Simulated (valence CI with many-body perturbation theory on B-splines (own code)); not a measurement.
**Sensitivity of CI+MBPT for Fm³⁵⁺**

Computed by relativistic CI+MBPT: five valence electrons over a frozen Dirac-Fock core [Kr] 4d10 4f14, a basis of 6 s, 6 p, 5 d, 3 f, 1 g functions for each j, with the one-electron correlation potential Σ1, the two-electron term Σ2, the three-electron term Σ3, Breit, model QED; selected CI, second order for the rest, scaled by the run's own slope (own B-spline code, finite nucleus).

The last digits are not significant, and no measured levels were compared; by estimate large intervals hold to a few tenths of a per cent, small ones and those within an open d or f shell to about a per cent. The list stops below the first excitations out of the core.

The reference run has the lowest level (5s^2 5p1/2^2 5p3/2) J=3/2 and an ionisation energy of 1224.97 eV. Its largest variational space holds 10000 state functions.

Levels are named by their leading jj configuration (3d3/2^4 stands for four electrons in 3d with j = 3/2), which in mixed levels can hold well under half, so a name can repeat and another be missing.

Changed runs:
A. logarithmic knot step 0.27 → 0.4
B. selection threshold (hartree) 2e-08 → 1e-05
C. size limit of the variational space 10000 → 1500; factor on the speed of light 1 → 10; QED terms on → off
D. start configuration 5s2 5p3 → 5s5 (bad on purpose)

Excitation energies of the reference run in cm⁻¹, and shifts in cm⁻¹:

```
                     Level  Reference       A         B
(5s^2 5p1/2 5p3/2^2) J=3/2     951564    -8.6      +0.1
(5s^2 5p1/2 5p3/2^2) J=5/2     982182    -9.1      -3.3
(5s^2 5p1/2 5p3/2^2) J=1/2    1022240     -12      -0.7
(5s^2 5p1/2^2 5d3/2) J=3/2    1047140     -64      -0.7
(5s^2 5p1/2^2 5d5/2) J=5/2    1260600     -67      -2.6
(5s 5p1/2^2 5p3/2^2) J=5/2    1634180     -60      +1.5
(5s 5p1/2^2 5p3/2^2) J=1/2    1719730     -63      -1.6
(5s 5p1/2^2 5p3/2^2) J=3/2    1727390     -60      -4.2
    Ionisation energy (eV)    1224.97  -0.016  +0.00047
```

Run C ends with another lowest level, (5s^2 5p1/2 5p3/2^2) J=3/2, and an ionisation energy of 1207.86 eV.

Run D: It gave no result: a shell was given more electrons than it holds. The program said: "a valence shell holds more than 4l+2 electrons".

Run times: 4 of the runs behind this took 1.7 to 2.4 min of wall time each, on one thread of Intel Xeon Platinum 8375C (Ice Lake). The hosts were shared, so the times are rough.
